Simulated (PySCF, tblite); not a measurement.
Isomers of [C5H9NO]+ (charge +1 and doublet state), one GFN2-xTB conformer each. Single-point energies are computed at B3LYP/pcH-1 (PySCF, gas phase, no added dispersion term), electronic only. GFN2-xTB treats the open shell by occupation alone, and not every SCF solution was tested for stability.

| SMILES | GFN2-xTB relative energy (kcal/mol) |
| --- | --- |
| CC(=[O+])NC1CC1 | 8.7 |
| C/C=N\CCC=[O+] | 15.0 |
| [NH2+][C@H]1CCC(=O)C1 | 0.0 |

Conformers: `[CH3:1][C:2](=[O+:3])[NH:4][CH:5]1[CH2:6][CH2:7]1` (charge +1 and doublet state) with C1–C2–N4–C5 -169°, C2–N4–C5–C6 -164°; `[CH3:1]/[CH:2]=[N:3]\[CH2:4][CH2:5][CH:6]=[O+:7]` (charge +1 and doublet state) with C2–N3–C4–C5 -156°, N3–C4–C5–C6 -31°, C4–C5–C6–O7 16°; `[NH2+:1][C@H:2]1[CH2:3][CH2:4][C:5](=[O:6])[CH2:7]1` (charge +1 and doublet state) with H–N1–C2–C3 -49° and 136°, N1–C2–C3–C4 156°, C2–C3–C4–C5 -27°, C3–C4–C5–O6 -174°, C4–C5–C7–C2 18°.

Q: What does B3LYP/pcH-1 give for the same structures?

A: 
```csv
SMILES,B3LYP/pcH-1 E (Eh),B3LYP/pcH-1 (kcal/mol),GFN2-xTB (kcal/mol),point group
[NH2+][C@H]1CCC(=O)C1,-325.64285,0.0,0.0,C1
CC(=[O+])NC1CC1,-325.62749,9.6,8.7,C1
C/C=N\CCC=[O+],-325.62189,13.1,15.0,C1
```

Both levels put the same isomer lowest; measured from each level's own lowest isomer, the values differ by up to 1.9 kcal/mol (C/C=N\CCC=[O+]: 15.0 against 13.1). As drawn, the lowest has an N–H bond, which the highest lacks. Neighbours under 5.0 kcal/mol apart (CC(=[O+])NC1CC1 and C/C=N\CCC=[O+]) can change places with a better method, another conformer or zero-point energy.

Q: What happens when harmonic zero-point energies from GFN2-xTB frequencies are added?

A: 
| SMILES | ZPE (kcal/mol) | electronic (kcal/mol) | with ZPE (kcal/mol) |
| --- | --- | --- | --- |
| [NH2+][C@H]1CCC(=O)C1 | 82.7 | 0.0 | 0.0 |
| CC(=[O+])NC1CC1 | 81.4 | 9.6 | 8.3 |
| C/C=N\CCC=[O+] | 81.1 | 13.1 | 11.6 |

The zero-point energies span 1.6 kcal/mol. The order is unchanged.

Wall time of the runs with 16 atoms in the input: PySCF (3 runs), 61 s to 1.9 min each. They ran on one thread of various Arm Neoverse and Intel Xeon processors. The times give a sense of scale. The hosts were shared with other jobs.
